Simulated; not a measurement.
Reactions of C₂H₇BSSi, SMILES `S[SiH2]C1BC1`.

Calculated with an electronic-structure code (gas phase, PBE0-D4/def2-TZVP geometries, no zero-point term in ΔE). CCSD(T)/CBS adds triple-zeta CCSD(T) − MP2 to the extrapolated MP2 energy (def2 sets, frozen cores). This one scheme is used for every species, atoms too. Open shells (•) are unrestricted, without spin–orbit coupling. Spin–orbit coupling would lower the free atoms: a little for B, C, S, Si. Bonds to Br are less sure, by a few kJ/mol each and by 10 to 20 or more in all where they break to atoms, as the def2 sets lack core-valence functions. Scalar relativity is left out up to krypton. Each species was taken in one conformer, which may not be the lowest.

Order these by ΔE at CCSD(T)/CBS, lowest first. (Estimate.)
A. `S[SiH2]C1BC1` + `CCF` → `C[C@@H](F)[C@@H]1BC1` + `[SiH3]S`
B. `S[SiH2]C1BC1` + HBr → `BrC1BC1` + `[SiH3]S`
C. `S[SiH2]C1BC1` → B• + 2 C• + 7 H• + S• + Si•
D. `S[SiH2]C1BC1` → `BSC(=C)[SiH3]`

D (-0.17 eV), A (+0.51 eV), B (+0.85 eV), C (+44.39 eV).

Largest T1 diagnostic: 0.014, for `BSC(=C)[SiH3]`.

Wall times of runs on species here (2 to 14 atoms): PBE0-D4/def2-TZVP vibrational analysis (4 runs), 3.5 s to 2.2 min each on 2 threads; PBE0-D4/def2-TZVP relaxation (7 runs), 2.5 to 47 s each on 2 to 4 threads. They ran on various AMD EPYC and Arm Neoverse processors (where recorded). Some hosts were shared, and the program was a development build.
